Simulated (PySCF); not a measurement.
Cl4F2In2, singlet, geometry from GFN2-xTB (such geometries of metal compounds can be far from the true shape) (all electrons, no relativity); HF/3-21G run with PySCF.

Input for PySCF:
```python
from pyscf import gto, scf

mol = gto.M(
    atom='''
In    1.758312   -0.009958   -0.011567
In   -1.758312    0.009958    0.011567
F     0.007833    1.390074   -0.006021
Cl    2.461676   -0.004584    2.144354
Cl    2.433146   -0.023138   -2.176553
F    -0.007833   -1.390074    0.006021
Cl   -2.433146    0.023138    2.176553
Cl   -2.461676    0.004584   -2.144354
''',
    basis='3-21g',
    charge=0,
    spin=0,
    verbose=4,
    symmetry=True,
    symmetry_subgroup='D2',
)

mf = scf.RHF(mol)
mf.kernel()
mf.analyze()
```

### Question
Predict the main parts of the log of this PySCF run.

### Answer

```
Traceback (most recent call last):
  File "input.py", line 3, in <module>
  File "site-packages/pyscf/gto/mole.py", line 119, in M
  File "site-packages/pyscf/gto/mole.py", line 2621, in build
  File "site-packages/pyscf/gto/mole.py", line 2703, in _build_symmetry
  File "site-packages/pyscf/symm/geom.py", line 441, in as_subgroup
pyscf.lib.exceptions.PointGroupSymmetryError: D2 not in Ablien subgroup of D2h
```

The input was rejected before any calculation.
